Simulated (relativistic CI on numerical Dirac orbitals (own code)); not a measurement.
These numbers are calculated, not measured: Dirac-Coulomb-Breit CI, orbitals from a KLI potential per configuration, model QED (radiative potential, 1s self-energy scaled to tabulated hydrogen-like ionisation energies up to Z = 110 and extrapolated), unscaled Slater integrals (own radial code, finite nucleus).

The strongest absorption lines from the ground level of an ion, among the configurations computed and to levels below about 49900 eV (vacuum wavelength in Å, gf): 0.2511 (0.36), 0.3059 (0.38), 0.3061 (0.68), 0.3062 (1.3), 0.3414 (0.57), 0.3596 (0.4), 0.4757 (2.1), 0.7787 (1.4).

(1) Which ion is it?
A. Og113+
B. Og109+
C. Mt102+
D. Og111+

## Answers

(1) D. Og111+ has 7 electrons and the ground level 2s2 2p3 2P°_3/2; the strongest line goes to 2s2 2p2 3d 2D_5/2. The pattern of lines fixes the number of electrons, and along that sequence the line energies rise steadily with the charge (about as its square where n changes within one kind of shell, about linearly where n is kept but much faster in heavy ions where fine structure, which grows about as Z⁴, sets the gap, and irregularly where shells cross), which fixes Z. Configurations outside the model, such as inner-shell arrays, can give stronger lines. At this charge energies of transitions that change n are usually good to better than 1 %, and those within a shell (Δn = 0) to a few per cent.

LS names give the leading component of a level, which can be under half, so a name can repeat, a term be missing and a line seem to break the LS rules.

Run time: the calculation behind this took 0.98 s (wall time) on one thread (processor not recorded).
